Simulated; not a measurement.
Two structures, one formula

Two relaxed structures of CHFSiTe, singlet (PBE0-D4/def2-TZVP; forces vanish, vibrations not checked).

A:

| atom | x (Å) | y (Å) | z (Å) |
| --- | --- | --- | --- |
| F1 | -2.3152 | 0.8397 | 1.3130 |
| C2 | 0.5116 | 0.4686 | 0.1993 |
| Si3 | 2.1071 | 0.0335 | 0.3736 |
| Te4 | -1.1163 | 1.4385 | -0.0797 |
| H5 | -1.9358 | 0.4088 | -1.1401 |

B:

| atom | x (Å) | y (Å) | z (Å) |
| --- | --- | --- | --- |
| F1 | 0.3412 | -1.7310 | 0.8185 |
| C2 | 0.5573 | -0.4880 | 0.4424 |
| Si3 | 1.6250 | 0.7943 | 0.0169 |
| Te4 | -1.0537 | 0.8927 | 0.1550 |
| H5 | -1.4699 | 0.5320 | -1.4329 |

Program: an electronic-structure code. Basis: def2-TZVPP. Cores are frozen in the correlated methods. Filled d shells of the heavier atoms are correlated. Core potentials replace the inner electrons of the atoms past krypton. The def2 sets are not built for correlating such inner shells, so the correlated values are less sure here. B3LYP uses VWN-RPA correlation.

Task: Which structure is lower at CCSD(T), and by how much? (Judge from chemistry; the value comes from the calculation.)

Result: Computed: B, by 26.62 kcal/mol (electronic energy, against the other). By their contacts, A is CHFSiTe ([F][TeH][C][Si]) and B is CHFSiTe ([F][C]1[Si][TeH]1).

All methods give the same order:

```
   method  E(B) − E(A) (kcal/mol)
   PBE-D4                  -26.48
r2SCAN-D4                  -26.36
  PBE0-D4                  -29.76
 B3LYP-D4                  -24.22
  wB97M-V                  -28.49
       HF                  -28.28
      MP2                  -26.63
     CCSD                  -27.68
  CCSD(T)                  -26.62
```

T1 diagnostic: at most 0.018. The restricted Hartree–Fock reference is unstable towards an unrestricted one at one or more of these structures.

Labels in which every atom is bracketed show which atoms are joined, not bond orders.

For scale, one of the runs: CCSD(T)/def2-TZVPP, 168 basis functions, launched by `dft run in.yaml --threads 2 --pin off --events-out ev --progress --plain --max-ram 4352MiB`. The run took 73 s on 2 CPU threads of an Arm Neoverse V1 (shared host), with 1.6 GiB of host memory at its peak.
